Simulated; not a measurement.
`C[Si](C)(N)S`. The species carries charge 0 and has multiplicity 1. Geometry: relaxed with PBE0-D4/def2-TZVP. It is one conformer, not always the lowest.

```xyz
14

C     0.022   -0.598    1.611
Si   -0.247    0.121   -0.086
C     1.211   -0.159   -1.209
N    -0.509    1.811    0.067
S    -2.011   -0.774   -0.969
H     0.921   -0.177    2.068
H     0.138   -1.684    1.560
H    -0.830   -0.389    2.262
H     2.120    0.264   -0.772
H     1.046    0.304   -2.185
H     1.375   -1.227   -1.375
H    -1.168    2.151    0.751
H    -0.531    2.388   -0.759
H    -1.537   -2.032   -0.964
```

(1) What is the dipole moment at B3LYP/def2-TZVPP? (Estimate.)

(2) And with PBE, r2SCAN, ωB97M-V? (Estimate.)

(3) Give the Mulliken charges with B3LYP, PBE, ωB97M-V in def2-TZVPP. (Best estimate.)

Results:

(1) The program gave: 1.24 D, with components (1.03, 0.47, 0.51) D in this frame, pointing from negative to positive charge.

(2) The calculation gave: PBE 1.28 D, r2SCAN 1.30 D, ωB97M-V 1.23 D.

(3) The calculation gave: 
```
atom  B3LYP    PBE  ωB97M-V
  C1  -0.37  -0.35    -0.42
 Si2   0.54   0.42     0.49
  C3  -0.37  -0.35    -0.42
  N4  -0.42  -0.40    -0.38
  S5  -0.32  -0.31    -0.29
  H6   0.10   0.10     0.12
  H7   0.09   0.09     0.11
  H8   0.10   0.10     0.12
  H9   0.10   0.10     0.12
 H10   0.10   0.10     0.12
 H11   0.09   0.09     0.11
 H12   0.13   0.15     0.11
 H13   0.13   0.15     0.11
 H14   0.09   0.10     0.10
```

B3LYP here is the variant with VWN-RPA as its local correlation; programs differ in this.

Wall times of runs on this molecule (14 atoms): PBE0-D4/def2-TZVPP single point, 4.9 s; wB97M-V/def2-TZVPP single point, 17 s; PBE0-D4/def2-TZVP relaxation, 2.1 min. They ran on 4 threads of Arm Neoverse V1. The hosts were shared, and the program was a development build.
